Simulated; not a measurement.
```yaml
crystal:
  periodic: [false, false, false]
  atoms:
    - {symbol: C, position_ang: [-3.890779, 1.117694, -1.582259]}
    - {symbol: N, position_ang: [-2.550642, 0.746668, -1.036983]}
    - {symbol: C, position_ang: [-1.603966, 0.399976, -2.159240]}
    - {symbol: C, position_ang: [-2.664658, -0.457536, -0.135348]}
    - {symbol: C, position_ang: [-1.977207, 1.897536, -0.248799]}
    - {symbol: H, position_ang: [-4.299764, 0.267979, -2.159914]}
    - {symbol: H, position_ang: [-4.568237, 1.360420, -0.742835]}
    - {symbol: H, position_ang: [-3.781881, 1.999738, -2.239962]}
    - {symbol: H, position_ang: [-1.413468, 1.312054, -2.753759]}
    - {symbol: H, position_ang: [-0.679738, -0.008035, -1.675416]}
    - {symbol: H, position_ang: [-2.082803, -0.373540, -2.788689]}
    - {symbol: H, position_ang: [-3.249434, -0.174214, 0.758777]}
    - {symbol: H, position_ang: [-3.183911, -1.259259, -0.693431]}
    - {symbol: H, position_ang: [-1.616065, -0.767524, 0.108375]}
    - {symbol: H, position_ang: [-2.681345, 2.132464, 0.571588]}
    - {symbol: H, position_ang: [-1.891703, 2.766419, -0.928400]}
    - {symbol: H, position_ang: [-0.961612, 1.598961, 0.159872]}
    - {symbol: O, position_ang: [0.641594, 1.095667, 0.798008]}
    - {symbol: C, position_ang: [0.964732, -0.079849, 0.468345]}
    - {symbol: O, position_ang: [0.273314, -0.882673, -0.248803]}
    - {symbol: C, position_ang: [2.307297, -0.599088, 0.966005]}
    - {symbol: C, position_ang: [3.130986, 0.216674, 1.765068]}
    - {symbol: C, position_ang: [4.366982, -0.258154, 2.226276]}
    - {symbol: C, position_ang: [4.790989, -1.556382, 1.891818]}
    - {symbol: C, position_ang: [3.973293, -2.375712, 1.094290]}
    - {symbol: C, position_ang: [2.737649, -1.897888, 0.634265]}
    - {symbol: H, position_ang: [2.766572, 1.227092, 2.004348]}
    - {symbol: H, position_ang: [5.007188, 0.384581, 2.851628]}
    - {symbol: H, position_ang: [5.761717, -1.930488, 2.253856]}
    - {symbol: H, position_ang: [4.304314, -3.393533, 0.832429]}
    - {symbol: H, position_ang: [2.070566, -2.510040, 0.008910]}
basis:
  gaussian: {orbitals: def2-TZVP}
magnetization: {spin_polarized: true, initial_magnetization: 2}
hamiltonian: {xc: pbe0, dispersion: d4}
scf: {omitted_lower_state_checks: [starts]}
output: {orbitals: {seedname: orbitals}}
```

```sh
$ dft run in.yaml --threads 4 --pin off --events-out ev --progress --plain --max-ram 6963MiB
```

(1) Does this run fit into the memory that it is given?

Answers

(1) No. It has 536 basis functions, and the program plans for 9 GiB where 7 GiB are given.

Time and hardware: the PBE0-D4/def2-TZVP single point behind this (31 atoms in its input) lasted 16 s of wall time on 4 threads of Arm Neoverse V1. The host was shared with other jobs. The program was a development build.
